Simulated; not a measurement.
Input (B97M-V/def2-TZVPD):

Input:
```yaml
crystal:
  periodic: [false, false, false]
  atoms:
    - {symbol: K, position_ang: [-0.00000000, -0.00000000, -0.73765491]}
    - {symbol: F, position_ang: [0.00000000, 0.00000000, 1.55727147]}
basis:
  gaussian:
    orbitals: def2-TZVPD
hamiltonian:
  xc: {name: B97M-V}
total_charge: -1
magnetization: {spin_polarized: true, initial_magnetization: 1}
output: {forces: true}
```

Output:

```
WARN dft: RAYON_NUM_THREADS=1 ignored (pool sized by the plan → 1); use --threads N
Functional definition: B97M-V
integrals: 0.04 GiB planned
527 factors; their error is unknown
mean field: 0.37 GiB planned
mean field evaluation 1: about -18725.2670 eV, gradient 1.0e2 eV
mean field evaluation 2: about -18360.8544 eV, gradient 4.0e2 eV
mean field evaluation 4: about -18926.0513 eV, gradient 1.9e2 eV
mean field evaluation 8: about -18997.4135 eV, gradient 1.1e2 eV
mean field evaluation 16: about -19039.2236 eV, gradient 1.9e-4 eV
mean field evaluation 32: about -19038.3646 eV, gradient 2.8e-3 eV
mean field -19039.22355113 eV, -699.6785602550 hartree, gradient 1.5e-5 eV, S^2 0.753269; 4 other end points of the search recorded, 0 dependent functions left out
the calculation of the forces begins
reference -19039.22361174 eV, -699.6785624824 hartree; 15, 14 occupied and 61, 62 virtual orbitals, 527 factors
Total energy: -19039.22361174 eV, -699.6785624824 hartree
Atom 0 at    -0.000000    -0.000000    -0.737655 Å, force    -0.000000    -0.000000    -0.074271 eV/Å
Atom 1 at     0.000000     0.000000     1.557271 Å, force     0.000000    -0.000000     0.074271 eV/Å
Dipole moment:    -0.000000    -0.000000     0.041903 e Å
```
